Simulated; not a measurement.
Calculated with an electronic-structure code (gas phase, PBE0-D4/def2-TZVP geometries, no zero-point term in ΔE). CCSD(T)/CBS is the MP2 limit (def2-TZVPP, def2-QZVPP) plus CCSD(T) − MP2 in def2-TZVPP, frozen cores. DFT in def2-TZVPP. B3LYP here is the variant with VWN-RPA as its local correlation; programs differ in this. Each species was taken in one conformer, which may not be the lowest.

`CBP` + `BC[SiH2]CC` → `CC[SiH2]P` + `BCBC`  (redistribution)

```json
{"level": "B3LYP-D4", "ΔE (kcal/mol)": "0.8"}
{"level": "ωB97X-V", "ΔE (kcal/mol)": "0.6"}
{"level": "B2PLYP", "ΔE (kcal/mol)": "0.9"}
{"level": "r2SCAN", "ΔE (kcal/mol)": "1.0"}
{"level": "B3LYP", "ΔE (kcal/mol)": "0.6"}
{"level": "SCS-MP2/def2-TZVPP", "ΔE (kcal/mol)": "0.9"}
{"level": "HF/CBS(def2)", "ΔE (kcal/mol)": "0.0"}
{"level": "CCSD/CBS(def2)", "ΔE (kcal/mol)": "0.6"}
```

**Question.** What does CCSD(T)/CBS give? (Best estimate.)

**Answer.** The calculation gave: +0.8 kcal/mol. The listed levels differ from it by 0.0, -0.2, 0.1, 0.2, -0.2, 0.1, -0.8, -0.2 kcal/mol.

Largest T1 diagnostic among the species: 0.015.

In def2-TZVPP, CCSD(T) changes the Hartree–Fock value by +1.0 kcal/mol (the triples alone add +0.2 kcal/mol) and MP2 changes it by +1.1 kcal/mol.

CCSD(T)/CBS has its own doubt, a few kJ/mol and more with outer-core shells, so smaller differences from it don't rank the levels.

Wall-clock times of runs on species here (9 to 16 atoms): PBE0-D4/def2-TZVPP single point (4 runs), 2.2 to 4.9 s each; CCSD(T)/def2-TZVPP single point (4 runs), 20 s to 21 min each. They ran on 2 to 4 threads of Arm Neoverse V1 or Intel Xeon Platinum 8375C (where recorded). Some hosts were shared, so the times are rough. The program was a development build.
